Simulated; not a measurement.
Reaction (formal exchange of groups at the Si–N bond): `F[SiH2][NH][GeH3]` + propene → `C=C(C)[SiH2]F` + `[NH2][GeH3]`

Gas-phase electronic energies from the program, PBE0-D4/def2-TZVP geometries. CBS: MP2 limit from def2 TZ/QZ plus the TZ coupled-cluster correction, frozen cores. Functionals use def2-TZVPP. For Ge outer-core shells are correlated without core-valence functions, which leaves a few kJ/mol of doubt a bond. Scalar relativity is left out up to krypton. Each species was taken in one conformer, which may not be the lowest.

CCSD(T)/CBS gives +82.8 kJ/mol.

Question: Another level gave +83.2 kJ/mol. Which?
A. PBE0-D4/def2-TZVPP
B. HF/def2-TZVPP
C. MP2/def2-TZVPP
D. PBE-D4/def2-TZVPP

Answer: C. MP2/def2-TZVPP 83.2, PBE0-D4 76.6, PBE-D4 72.5, HF/def2-TZVPP 92.4 kJ/mol.

Largest T1 diagnostic among the species: 0.012.

From PBE to PBE0 (25 % exact exchange), in def2-TZVPP and without D4, ΔE moves by +3.9 kJ/mol. In def2-TZVPP, CCSD(T) changes the Hartree–Fock value by −9.8 kJ/mol (the triples alone add −1.8 kJ/mol) and MP2 changes it by −9.2 kJ/mol.

CCSD(T)/CBS has its own doubt, a few kJ/mol and more with outer-core shells, so smaller differences from it don't rank the levels.

Wall times of runs on species here (7 to 12 atoms): PBE-D4/def2-TZVPP single point (4 runs), 1.1 to 2.1 s each; CCSD(T)/def2-TZVPP single point (4 runs), 11 s to 2.1 min each. They ran on 2 to 4 threads of Arm Neoverse V2 or Intel Xeon Platinum 8581C (where recorded). Some hosts were shared, so the times are rough. The program was a development build.
